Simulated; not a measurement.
Species: CNO, SMILES `N#C[O+]` (charge 1, multiplicity 1), run as a closed-shell singlet. This is an excited state: the ground state of NCO⁺ is a triplet.

### Question
Give a relaxed geometry from B3LYP-D3(BJ)/def2-TZVP.

### Answer
One answer among several that fit: the end point of this relaxation (other conformers can exist; outside a Z-matrix the atoms follow the SMILES, hydrogens last).
Cartesian coordinates (Å) in one orientation:
```xyz
3

N     -1.238     0.000     0.000
C      0.047     0.000     0.000
O      1.191     0.000     0.000
```
